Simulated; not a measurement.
Gas-phase electronic energies from the program, PBE0-D4/def2-TZVP geometries. CBS: MP2 limit from def2 TZ/QZ plus the TZ coupled-cluster correction, frozen cores. This one scheme is used for every species. DFT in def2-TZVPP. HSE06 is defined as in plane-wave codes. For Ga outer-core shells are correlated without core-valence functions, which leaves a few kJ/mol of doubt a bond. Scalar relativity is left out up to krypton. One conformer a species, not always the lowest.

Reaction (redistribution): `C#[C][GaH][Cl]` + `[SiH3]OBCl` → `C#[C][GaH2]` + `[SiH3]OB(Cl)Cl`

```json
{"level": "r2SCAN0-D4", "ΔE (eV)": "0.51"}
{"level": "HSE06", "ΔE (eV)": "0.50"}
{"level": "HF/def2-TZVPP", "ΔE (eV)": "0.68"}
{"level": "CCSD(T)/def2-TZVPP", "ΔE (eV)": "0.53"}
```

(1) What does CCSD(T)/CBS give? (Estimate.)

(2) What do rigid-rotor, harmonic-oscillator terms from PBE0-D4/def2-TZVP frequencies (298.15 K, 1 bar) make of the CCSD(T)/CBS value? (An estimate is asked.)

Largest T1 diagnostic among the species: 0.014.

Results:

(1) The program gave: +0.54 eV. The listed levels differ from it by -0.03, -0.04, 0.14, -0.01 eV.

(2) The calculation gave: ΔZPE = -0.07 eV, ΔH = +0.48 eV, ΔS = -9 J/(mol·K), ΔG = +0.51 eV.

At CCSD(T), def2-SVP lies −0.09 eV from the extrapolated value and def2-TZVPP −0.01 eV. Leaving LDA and LC-ωPBE aside and taking each functional with its dispersion term where it has one, the values, not all of them listed here, spread over 0.17 eV, from B97M-V to BHLYP-D4. LDA lies −0.10 eV from PBE without D4.

CCSD(T)/CBS has its own doubt, a few kJ/mol and more with outer-core shells, so smaller differences from it don't rank the levels.

Wall-clock times of runs on species here (6 to 8 atoms): LC-wPBE/def2-TZVPP single point (4 runs), 0.85 to 6 s each; PBE0-D4/def2-TZVPP single point (4 runs), 0.8 to 4.2 s each; B97M-V/def2-TZVPP single point (4 runs), 2.5 to 9.1 s each; PBE0-D4/def2-TZVP vibrational analysis (4 runs), 25 s to 3.2 min each. They ran on 2 to 4 threads of Arm Neoverse V2 (where recorded). Some hosts were shared, and the program was a development build.
